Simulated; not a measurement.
The numbers below are computed, except where a source is named.
All-electron atom: Pd4+ in [Kr] 4d6.

Code: a radial shooting solver on a logarithmic mesh with Libxc functionals. Model: scalar-relativistic Kohn-Sham, exchange-only LDA, spin-polarised, spherical densities, finite nucleus; open shells are filled with parallel spins first (spin-orbit coupling, left out, can overturn this in heavy ions); Fermi nuclear charge, rms radius 4.5318 fm.

Energy parts (eV):
| part | energy |
|---|---|
| total | -136950.389 |
| kinetic | 142100.425 |
| electron-nucleus | -328807.320 |
| Hartree | 53376.799 |
| exchange | -3620.294 |

Orbitals (lengths in bohr, moments of r in powers of bohr; r(90%) holds 90 % of the orbital's charge):
orbital  occ.  eigenvalue (eV)      <r^4>      <r>  r(90%)     <r^2>
1s up       1        -24191.01  4.900e-06  0.03189  0.0572  0.001374
1s down     1        -24191.01  4.900e-06  0.03189  0.0572  0.001374
2s up       1        -3582.542  0.0008782   0.1385   0.214   0.02261
2s down     1        -3581.706  0.0008780   0.1385   0.214   0.02261
2p up       3        -3220.021  0.0006283   0.1207   0.197   0.01779
2p down     3        -3219.364  0.0006281   0.1207   0.196   0.01779
3s up       1        -692.5810    0.04197   0.3800   0.560    0.1653
3s down     1        -691.9745    0.04185   0.3799   0.560    0.1651
3p up       3        -573.4826    0.04507   0.3793   0.571    0.1671
3p down     3        -572.8227    0.04488   0.3791   0.571    0.1669
3d up       5        -383.8059    0.04407   0.3579   0.568    0.1529
3d down     5        -382.9359    0.04377   0.3576   0.567    0.1526
4s up       1        -142.7964      1.443   0.9332    1.35    0.9849
4s down     1        -139.0744      1.432   0.9306    1.35    0.9801
4p up       3        -108.0164      2.118    1.014    1.49     1.173
4p down     3        -104.1699      2.116    1.012    1.49     1.170
4d up       5         -57.3640      5.713    1.253    1.92     1.834
4d down     1         -53.5035      6.037    1.262    1.94     1.867
5s up       0         -41.8882      42.61    2.215    3.15     5.475
5s down     0         -39.4710      47.51    2.271    3.24     5.761
5p up       0         -33.1644      72.01    2.515    3.60     7.084
5p down     0         -31.2268      82.71    2.601    3.73     7.573
5d up       0         -21.2157      227.6    3.327    4.81     12.49
5d down     0         -20.1568      271.7    3.484    5.03     13.67
4f up       0         -18.1271      148.3    2.774    4.38     9.135
4f down     0         -16.3860      242.7    3.175    4.96     11.87

The highest occupied level is 4d down at -53.504 eV. The electron density at the nucleus is 1.354e+05 e/bohr^3 (large components only). The density falls to 0.001 e/bohr^3 at r = 2.94 bohr. Spin moment in Bohr magnetons: 4.

Run on one thread of a shared host, so times are rough (Arm Neoverse N1): 0.24 s of CPU time, 0.24 s wall, 14 iterations on 2189 mesh points.
